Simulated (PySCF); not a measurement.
Screening by computed properties: pick the candidate that meets the target.

Species are written as SMILES; each is one conformer at its optimised geometry, gas phase, non-relativistic unless stated; the electronic structure was computed with PySCF and density fitting.

The conformers computed, where there is a choice (atom-mapped SMILES and torsion angles):
- `[CH2:1]=[CH:2][C:3]([F:4])([F:5])[F:6]`: C1–C2–C3–F4 0°
- `[CH3:1][CH:2]([CH3:3])[SH:4]`: H–S4–C2–C1 -63°
- `[CH3:1][O:2][C:3](=[O:4])[O:5][CH3:6]`: C1–O2–C3–O4 0°, O2–C3–O5–C6 180°

Problem. Wanted: HOMO energy above -7.5 eV (B97-2/pcSseg-2) and smallest rotational constant above 2.4 GHz (PBE0-D3(BJ)/def2-TZVP), at PBE0-D3(BJ)/def2-TZVP geometries. Which candidate meets both?
A. `COC(=O)OC`
B. `C=CC(F)(F)F`
C. `C(S)(C)C`
D. `Brc1cn[nH]c1`

Solution. C. Computed values:
```
     species  HOMO energy  smallest rotational constant
 C=CC(F)(F)F     -8.55 eV                     2.888 GHz
   COC(=O)OC     -8.15 eV                     2.000 GHz
Brc1cn[nH]c1     -6.79 eV                     1.127 GHz
    C(S)(C)C     -6.51 eV                     3.184 GHz
```

Wall-clock times with 9 to 12 atoms in the input: B97-2/pcSseg-2 NMR shielding (4 runs), 22 to 60 s each; PBE0-D3(BJ)/def2-TZVP geometry optimisation (4 runs), 2.2 to 5.4 min each. They ran on one thread of Arm Neoverse N1 or Arm Neoverse V1. This isn't a like-for-like benchmark. The hosts were shared with other jobs.
